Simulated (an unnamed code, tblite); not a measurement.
Forces on Mn(tmeda)(tfac)2 (C16H24F6MnN2O4) at its PBE-D4/def2-SVP geometry. Charge 0, multiplicity 6.

The xTB rows come from tblite. Single mean-field runs in def2-TZVP are fitted with def2-universal-jkfit.

GFN2-xTB (tblite), largest force 1.02 eV/Å:

```xyz
53
positions Å, forces eV/Å
Mn   -0.023   -0.095   -0.212    0.027    0.387    0.435
N    -1.307   -1.712   -1.276   -0.100   -0.242   -0.198
C    -1.231   -2.949   -0.484   -0.067   -0.168    0.089
C    -2.700   -1.249   -1.364   -0.161    0.003    0.056
C    -0.697   -1.868   -2.610   -0.539   -0.095   -0.292
C     0.832   -1.820   -2.562    0.544   -0.215   -0.119
N     1.336   -0.541   -2.031    0.138   -0.112   -0.295
C     1.191    0.564   -2.988    0.054    0.156   -0.159
C     2.734   -0.651   -1.586    0.110    0.068   -0.001
H    -1.825   -3.768   -0.956    0.294    0.385    0.211
H    -1.625   -2.752    0.531    0.126   -0.095   -0.532
H    -0.181   -3.273   -0.364   -0.550    0.143   -0.139
H    -3.350   -1.991   -1.887    0.332    0.357    0.217
H    -2.731   -0.278   -1.891   -0.008   -0.511    0.213
H    -3.089   -1.091   -0.340    0.217   -0.116   -0.523
H    -1.078   -1.048   -3.251    0.210   -0.312    0.302
H    -1.021   -2.823   -3.093    0.162    0.290    0.278
H     1.238   -2.024   -3.583   -0.191    0.176    0.343
H     1.213   -2.625   -1.901   -0.219    0.364   -0.247
H     1.802    0.391   -3.907   -0.282    0.063    0.436
H     1.522    1.502   -2.505   -0.093   -0.491   -0.248
H     0.132    0.702   -3.272    0.549   -0.123    0.125
H     3.417   -0.892   -2.436   -0.348    0.089    0.420
H     3.043    0.313   -1.136   -0.161   -0.494   -0.253
H     2.815   -1.427   -0.803   -0.008    0.357   -0.447
O    -1.211   -0.050    1.535    0.255   -0.344    0.921
C    -0.722   -0.111    2.711    0.132   -0.006   -0.469
C    -1.435    0.661    3.798   -0.026    0.390    0.365
C     0.476   -0.814    3.042    0.079   -0.295    0.059
C     1.264   -1.477    2.094   -0.526    0.369    0.190
C     2.516   -2.238    2.564   -0.079    0.432    0.059
F     2.364   -3.566    2.333    0.269    0.398    0.165
F     2.784   -2.081    3.880    0.081   -0.261   -0.574
F     3.606   -1.830    1.870   -0.254   -0.381    0.365
O     1.077   -1.557    0.833    0.015   -0.183    0.515
H    -2.514    0.738    3.563    0.600   -0.065    0.128
H    -1.017    1.690    3.821   -0.259   -0.582    0.022
H    -1.290    0.217    4.802   -0.083    0.190   -0.663
H     0.809   -0.820    4.087   -0.245    0.026   -0.612
O    -1.173    1.419   -1.142   -0.021    0.767    0.147
C    -1.391    2.555   -0.600    0.380   -0.185    0.211
C    -2.697    3.233   -0.955   -0.554    0.138   -0.026
C    -0.510    3.185    0.321    0.014    0.120   -0.102
C     0.697    2.606    0.753   -0.383   -0.052   -0.262
C     1.480    3.307    1.879   -0.274   -0.204   -0.082
F     1.288    2.638    3.050    0.220    0.477   -0.274
F     1.094    4.589    2.082    0.325   -0.473    0.106
F     2.802    3.308    1.628   -0.415    0.135    0.260
O     1.214    1.507    0.372   -0.160    0.555   -0.048
H    -3.535    2.642   -0.530    0.476    0.358   -0.216
H    -2.829    3.230   -2.056    0.117    0.033    0.620
H    -2.766    4.270   -0.576    0.131   -0.647   -0.219
H    -0.799    4.155    0.745    0.149   -0.573   -0.260
```

PBE-D4/def2-TZVP (unnamed code), largest force 0.35 eV/Å:

```
Mn -0.026 0.070 0.073
N 0.095 0.092 0.053
C 0.013 -0.264 0.162
C -0.277 0.079 -0.014
C -0.131 -0.018 -0.308
C 0.148 -0.281 -0.091
N -0.102 0.013 0.098
C -0.026 0.232 -0.212
C 0.287 -0.004 0.082
H 0.141 0.207 0.100
H 0.080 -0.047 -0.281
H -0.299 0.078 -0.068
H 0.166 0.175 0.124
H -0.001 -0.286 0.113
H 0.106 -0.064 -0.267
H 0.089 -0.195 0.182
H 0.088 0.213 0.135
H -0.107 0.067 0.235
H -0.092 0.218 -0.152
H -0.142 0.025 0.229
H -0.063 -0.259 -0.128
H 0.292 -0.054 0.064
H -0.175 0.059 0.200
H -0.083 -0.248 -0.141
H -0.021 0.178 -0.258
O 0.010 -0.024 0.140
C 0.162 -0.052 0.018
C -0.080 0.103 0.109
C 0.048 -0.075 0.001
C -0.282 0.180 0.091
C -0.192 0.234 -0.061
F 0.025 -0.218 -0.003
F 0.075 -0.032 0.132
F 0.158 0.007 -0.032
O 0.047 0.002 0.163
H 0.285 -0.030 0.071
H -0.131 -0.255 0.010
H -0.032 0.101 -0.271
H -0.119 0.011 -0.298
O -0.023 0.125 0.047
C 0.097 0.056 0.117
C -0.185 0.044 -0.063
C 0.045 0.026 0.029
C -0.298 0.000 -0.166
C -0.150 -0.132 -0.176
F 0.025 -0.021 0.148
F -0.001 0.174 0.057
F 0.206 0.045 -0.006
O -0.021 0.127 0.049
H 0.222 0.160 -0.098
H 0.046 0.018 0.287
H 0.040 -0.278 -0.095
H 0.063 -0.285 -0.133
```

r2SCAN-D4/def2-TZVP (unnamed code), largest force 0.78 eV/Å:

```
Mn -0.035 0.009 0.000
N 0.100 0.090 0.049
C 0.023 -0.359 0.214
C -0.374 0.115 -0.017
C -0.222 -0.025 -0.415
C 0.245 -0.372 -0.115
N -0.117 0.017 0.098
C -0.036 0.306 -0.284
C 0.389 -0.008 0.122
H 0.250 0.378 0.185
H 0.157 -0.067 -0.486
H -0.522 0.154 -0.109
H 0.307 0.311 0.222
H 0.015 -0.503 0.216
H 0.201 -0.104 -0.469
H 0.163 -0.353 0.322
H 0.151 0.386 0.239
H -0.186 0.119 0.423
H -0.167 0.388 -0.269
H -0.256 0.049 0.416
H -0.125 -0.456 -0.208
H 0.515 -0.096 0.131
H -0.322 0.104 0.357
H -0.161 -0.440 -0.241
H -0.050 0.337 -0.433
O 0.276 -0.036 0.678
C 0.046 -0.018 -0.382
C -0.135 0.122 0.176
C 0.144 -0.121 0.021
C -0.414 0.209 -0.237
C 0.019 0.090 0.000
F 0.115 0.342 0.095
F -0.016 -0.115 -0.426
F -0.301 -0.187 0.266
O 0.180 0.024 0.760
H 0.520 -0.050 0.105
H -0.203 -0.474 -0.013
H -0.050 0.193 -0.488
H -0.188 0.017 -0.527
O -0.111 0.680 0.336
C 0.181 -0.341 -0.056
C -0.255 0.103 -0.090
C 0.117 0.066 0.122
C -0.256 -0.350 -0.320
C 0.025 -0.013 0.000
F 0.111 0.261 -0.334
F 0.175 -0.365 -0.001
F -0.368 0.051 0.129
O -0.253 0.673 0.293
H 0.415 0.265 -0.182
H 0.089 0.000 0.520
H 0.062 -0.505 -0.171
H 0.129 -0.500 -0.221
```

Wall times with 53 atoms in the input: PBE-D4/def2-TZVP single point in the unnamed code, 11 s on one NVIDIA H100 GPU, with 4 threads; r2SCAN-D4/def2-TZVP single point in the unnamed code, 13 s on one NVIDIA H100 GPU, with 4 threads. They ran on 4 threads of AMD EPYC 7R13, plus one NVIDIA H100 GPU. The hosts and some GPUs were shared with other jobs. The unnamed code was a development build.
